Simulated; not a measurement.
Program: an electronic-structure code. Geometries: PBE0-D4/def2-TZVP. ΔE: electronic, gas phase. CCSD(T)/CBS is the MP2 limit (def2-TZVPP, def2-QZVPP) plus CCSD(T) − MP2 in def2-TZVPP, frozen cores. This one scheme is used for every species. Functionals use def2-TZVPP. One conformer a species, not always the lowest.

Reaction (cleavage of the Si–Al bond): `C[Si](C)(C)[AlH2]` + NH₃ → `C[Si](C)(C)N` + `[AlH3]`

`C[Si](C)(C)[AlH2]`:

```xyz
16

C     1.280    0.135    1.364
Si    0.005   -0.007   -0.020
C    -1.706    0.242    0.737
C     0.094   -1.745   -0.740
Al    0.424    1.722   -1.735
H     1.073   -0.605    2.143
H     2.295   -0.043    0.999
H     1.258    1.125    1.827
H    -2.498    0.129   -0.007
H    -1.805    1.234    1.185
H    -1.880   -0.500    1.523
H     1.078   -1.950   -1.168
H    -0.098   -2.492    0.037
H    -0.646   -1.888   -1.532
H     0.417    3.271   -1.349
H     0.710    1.373   -3.265
```

NH₃:

Z-matrix (Å, degrees):
```
N
H 1 1.013
H 1 1.013 2 107.1
H 1 1.013 2 107.1 3 -114.5
```

`C[Si](C)(C)N`:

Cartesian coordinates in Å:
```
C -1.368 0.990 0.649
Si 0.024 0.015 -0.148
C -0.310 -1.809 0.086
C 1.641 0.523 0.643
N 0.188 0.284 -1.850
H -1.433 0.790 1.722
H -1.219 2.066 0.520
H -2.334 0.734 0.203
H -0.418 -2.056 1.146
H 0.504 -2.412 -0.324
H -1.236 -2.110 -0.414
H 2.473 -0.060 0.242
H 1.611 0.376 1.726
H 1.854 1.581 0.464
H -0.506 -0.082 -2.482
H 0.531 1.170 -2.185
```

`[AlH3]`:

Z-matrix (Å, degrees):
```
Al
H 1 1.586
H 1 1.586 2 120.0
H 1 1.586 2 120.0 3 -179.9
```

| level | ΔE (kJ/mol) | difference from CCSD(T)/CBS |
| --- | --- | --- |
| PBE-D4 | -44.2 | 19.3 |
| revPBE-D4 | -47.7 | 15.8 |
| B97M-V | -74.2 | -10.7 |
| r2SCAN0-D4 | -63.9 | -0.4 |
| BHLYP-D4 | -71.3 | -7.8 |
| ωB97X-V | -65.7 | -2.2 |
| revPBE | -40.9 | 22.6 |
| BLYP | -58.9 | 4.6 |
| r2SCAN | -61.4 | 2.1 |
| PBE0 | -51.1 | 12.4 |
| r2SCAN0 | -64.1 | -0.6 |
| CCSD(T)/def2-SVP | -58.5 | 5.0 |
| SCS-MP2/def2-TZVPP | -71.5 | -8.0 |
| CCSD/def2-TZVPP | -66.1 | -2.6 |
| HF/def2-QZVPP | -83.0 | -19.5 |
| HF/CBS(def2) | -83.2 | -19.7 |
| CCSD(T)/CBS | -63.5 | 0 |

Largest T1 diagnostic among the species: 0.010.

From PBE to PBE0 (25 % exact exchange), in def2-TZVPP and without D4, ΔE moves by −7.1 kJ/mol. At CCSD(T), def2-SVP lies +5.0 kJ/mol from the extrapolated value and def2-TZVPP +0.4 kJ/mol.

CCSD(T)/CBS has its own doubt, a few kJ/mol and more with outer-core shells, so smaller differences from it don't rank the levels.

Wall-clock times of runs on species here (4 to 16 atoms): revPBE-D4/def2-TZVPP single point (4 runs), 0.35 to 3.7 s each on 2 to 8 threads; PBE-D4/def2-TZVPP single point (4 runs), 0.4 to 4.4 s each on 2 to 8 threads; CCSD(T)/def2-SVP single point (4 runs), 0.15 to 12 s each on 2 to 8 threads; wB97X-V/def2-TZVPP single point (4 runs), 1.3 to 14 s each on 2 to 8 threads; MP2/def2-QZVPP single point (2 runs), 28 to 55 s each on 4 to 8 threads; CCSD(T)/def2-TZVPP single point (4 runs), 0.85 s to 26 min each on 2 to 8 threads. They ran on AMD EPYC 7R13 or Arm Neoverse V2 (where recorded). Some hosts were shared with other jobs. The program was a development build.
